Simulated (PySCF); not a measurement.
Geometry (Å), atoms numbered from 1 in this order:
```xyz
36

Al   -0.5126    0.1767    1.7116
C     0.9154    0.7451    2.9361
C    -2.3665   -0.2117    2.2339
P     0.3550   -1.6084    0.2643
Si    2.1982   -2.6255    1.0224
Si   -1.1643   -3.1931   -0.1687
Al    0.7027   -0.1080   -1.6491
C     2.6125    0.3424   -1.7550
C    -0.4246   -0.6531   -3.1629
P    -0.4488    1.5942   -0.2980
Si    0.6890    3.5037   -0.0435
Si   -2.4863    2.1026   -1.0691
H     1.8676    0.9356    2.4141
H     0.6409    1.6705    3.4706
H     1.1095   -0.0252    3.7023
H    -2.4014   -1.0525    2.9480
H    -2.8313    0.6560    2.7321
H    -3.0047   -0.4818    1.3764
H     1.8845   -3.4250    2.2446
H     3.1881   -1.5618    1.3581
H     2.7620   -3.5322   -0.0224
H    -1.4619   -3.9804    1.0650
H    -2.3995   -2.5022   -0.6406
H    -0.6661   -4.1165   -1.2315
H     2.7921    1.1656   -2.4680
H     3.0258    0.6520   -0.7812
H     3.2024   -0.5228   -2.1035
H    -0.4717    0.1397   -3.9291
H    -0.0190   -1.5536   -3.6551
H    -1.4612   -0.8821   -2.8653
H     0.0047    4.3932    0.9423
H     0.8070    4.2179   -1.3499
H     2.0468    3.1449    0.4577
H    -3.2169    0.8156   -1.2597
H    -2.3882    2.8234   -2.3732
H    -3.2204    2.9567   -0.0883
```

One computed conformer, in vacuum, no relativistic terms, one averaged value for each set of equivalent atoms. Structure optimised with PBE0-D3(BJ)/def2-SVP; shieldings: GIAO B3LYP/pcSseg-1 (pcSseg-2 on Al); PySCF.

Shifts are taken against calculated references (same method and geometry level): $^{13}$C, $^{1}$H, $^{29}$Si against TMS; [Al(H2O)6]3+ for $^{27}$Al; $^{31}$P against H3PO4.

| atoms | nucleus | count | δ (ppm) |
| --- | --- | --- | --- |
| H13/H14/H15/H16/H17/H18/H25/H26/H27/H28/H29/H30 | $^{1}$H | 12 | -0.39 |
| Al1/Al7 | $^{27}$Al | 2 | 187.3 |
| C2/C3/C8/C9 | $^{13}$C | 4 | -9.9 |
| Si5/Si6/Si11/Si12 | $^{29}$Si | 4 | ? |
| P4/P10 | $^{31}$P | 2 | -313.0 |
| H19/H20/H21/H22/H23/H24/H31/H32/H33/H34/H35/H36 | $^{1}$H | 12 | ? |

Task: Complete the table.

Result: 
- H19/H20/H21/H22/H23/H24/H31/H32/H33/H34/H35/H36: 4.14 ppm, hydrogen on a silicon bonded to P
- Si5/Si6/Si11/Si12: -77.6 ppm, silicon bonded to P, 3 H

Shifts are as computed, not scaled to solution data. Of 1328 compounds with measured shifts, 309 miss one by over three times the rms of a fit or turn the order of signals round; such compounds aren't used in these exercises. Signals without a measured value on file couldn't be tested in this way. Experimental scales use liquid or dissolved standards, which lie at an offset from isolated H3PO4.

The B3LYP/pcSseg-1 Al:pcSseg-2 NMR shielding run behind this (36 atoms in its input) needed 2.2 min of wall time on 2 threads of Intel Xeon 6975P-C, with a peak memory of 3.5 GiB. The host was shared with other jobs.
